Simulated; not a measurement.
`O[SiH]([AlH2])S` → `O[SiH]` + `[AlH2][SH]`  (silylene formation by 1,1-elimination)

Program: an electronic-structure code. Geometries: PBE0-D4/def2-TZVP. ΔE: electronic, gas phase. CCSD(T)/CBS adds triple-zeta CCSD(T) − MP2 to the extrapolated MP2 energy (def2 sets, frozen cores). This one scheme is used for every species. Functionals use def2-TZVPP. Each species was taken in one conformer, which may not be the lowest. Close contacts that the SMILES don't draw, and that count in the energies: S···Al 2.49 Å in `O[SiH]([AlH2])S`.

`O[SiH]([AlH2])S`:

```xyz
9

O    -1.858    0.657    0.984
Si   -0.273    0.206    1.012
Al    0.946   -1.154   -0.544
S     0.906    1.338   -0.641
H    -2.436    0.128    0.431
H     0.300    0.871    2.209
H     2.386   -1.649   -0.113
H     0.131   -1.653   -1.811
H    -0.102    1.256   -1.527
```

`O[SiH]`:

Z-matrix (Å, degrees):
```
O
Si 1 1.657
H 1 0.961 2 114.2
H 2 1.532 1 94.4 3 180.0
```

`[AlH2][SH]`:

Z-matrix (Å, degrees):
```
Al
S 1 2.181
H 1 1.579 2 116.5
H 1 1.581 2 118.9 3 -180.0
H 2 1.344 1 93.7 3 180.0
```

| level | ΔE (kcal/mol) |
| --- | --- |
| B97M-V | 32.2 |
| PBE | 34.3 |
| CAM-B3LYP | 28.1 |
| MP2/CBS(def2) | 34.5 |

**Question.** What does CCSD(T)/CBS give? (Best estimate.)

**Answer.** The program gave: +31.6 kcal/mol. The listed levels differ from it by 0.6, 2.7, -3.5, 2.9 kcal/mol.

Largest T1 diagnostic among the species: 0.016.

Leaving LDA and LC-ωPBE aside and taking each functional with its dispersion term where it has one, the values, not all of them listed here, spread over 9.6 kcal/mol, from B2PLYP to r2SCAN0-D4. LDA lies +9.1 kcal/mol from PBE without D4. In def2-TZVPP, CCSD(T) changes the Hartree–Fock value by +8.2 kcal/mol (the triples alone add +1.7 kcal/mol) and MP2 changes it by +11.0 kcal/mol.

CCSD(T)/CBS has its own doubt, a few kJ/mol and more with outer-core shells, so smaller differences from it don't rank the levels.

Wall-clock times of runs on species here (4 to 9 atoms): PBE0-D4/def2-TZVPP single point (3 runs), 0.3 to 3.7 s each; LC-wPBE/def2-TZVPP single point (2 runs), 0.4 to 3.2 s each; r2SCAN0-D4/def2-TZVPP single point (3 runs), 0.7 to 7 s each; B97M-V/def2-TZVPP single point (3 runs), 1.1 to 11 s each; PBE0-D4/def2-TZVP relaxation (3 runs), 2.1 to 51 s each; PBE0-D4/def2-TZVP vibrational analysis (3 runs), 6 s to 2.3 min each. They ran on 2 to 4 threads of Arm Neoverse V2 (where recorded). Some hosts were shared with other jobs. The program was a development build.
